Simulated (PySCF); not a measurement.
C7H7O, SMILES c1[c]ccc(OC)c1, doublet (GFN2-xTB optimised geometry):

```
15

C      0.832     2.496    -0.003
O      1.466     1.241     0.000
C      0.690     0.117     0.000
C      1.390    -1.091     0.000
C      0.705    -2.297     0.000
C     -0.660    -2.245     0.000
C     -1.390    -1.097     0.000
C     -0.701     0.117     0.000
H      1.635     3.231    -0.002
H      0.216     2.635    -0.898
H      0.213     2.637     0.890
H      2.469    -1.064     0.000
H      1.245    -3.231     0.000
H     -2.469    -1.101     0.000
H     -1.266     1.036     0.000
```

Level of theory: unrestricted PBE0/def2-TZVP (PySCF).

Problem. What are the frontier orbital energies (α orbitals alone; a β orbital can be the lowest empty one) and the dipole moment?

Solution. HOMO-2 -7.48 eV, HOMO-1 -7.10 eV, HOMO -6.62 eV, LUMO -0.37 eV, LUMO+1 0.22 eV; dipole moment 1.74 D.

On the same geometry unrestricted PBE/def2-TZVP run with PySCF gives HOMO-2 -6.46 eV, HOMO-1 -5.53 eV, HOMO -5.52 eV, LUMO -1.28 eV, LUMO+1 -0.70 eV; dipole moment 1.83 D.

Meta-Löwdin charges at PBE0/def2-TZVP: C1 -0.13, O2 -0.33, C3 0.20, C4 -0.15, C5 -0.13, C6 -0.03, C7 -0.13, C8 -0.18, H9 0.14, H10 0.11, H11 0.11, H12 0.13, H13 0.14, H14 0.14, H15 0.13.
